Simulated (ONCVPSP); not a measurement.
**LDA (Perdew-Wang 92) ONCV dataset for Th, scalar-relativistic all-electron reference.**

* Element: thorium (Th)
* Generator: ONCVPSP 4.0.1
* Type: optimised norm-conserving Vanderbilt (ONCV)
* Functional: LDA (Perdew-Wang 92)
* Relativity: scalar-relativistic
* Frozen core: [Xe] 4f14 5d10 6s2
* Valence charge: 10
* Reference configuration: 6p6 6d3 7s1
* Partial waves: 7s: rc 3.25 bohr, ncon 5, nbas 9, qcut 2.4 1/bohr, 2 projectors, debl 2 Ha; 6p: rc 1.95 bohr, ncon 4, nbas 8, qcut 3.6 1/bohr, 2 projectors, debl 2.6 Ha; 6d: rc 3.55 bohr, ncon 3, nbas 7, qcut 5 1/bohr, 1 projector; f scattering state at 0.17 Ha: rc 3.65 bohr, ncon 5, nbas 8, qcut 2.8 1/bohr, 2 projectors, debl 1.8 Ha
* Local potential: polynomial inside 1.85 bohr (lpopt 1, dvloc0 3 Ha)
* Core correction: none

All-electron outer shells of the reference configuration (LDA (PZ), scalar-relativistic, ld1.x):

```csv
shell,level (eV),outermost node (bohr),outermost maximum (bohr)
6p,-22.57,0.92,1.67
7s,-4.22,1.82,3.53
6d,-2.66,1.13,2.46
```

**Question.** Does this generation succeed?

**Answer.** No. ONCVPSP 4.0.1 stopped with "ERROR pspot: first pseudo wave function has node, program will stop": the optimised pseudo-wave of the first projector has a node, so the radial equation cannot be inverted for a potential. It happened in the s channel.

The ONCVPSP run behind this lasted 0.49 s of wall time on one thread (processor not recorded).
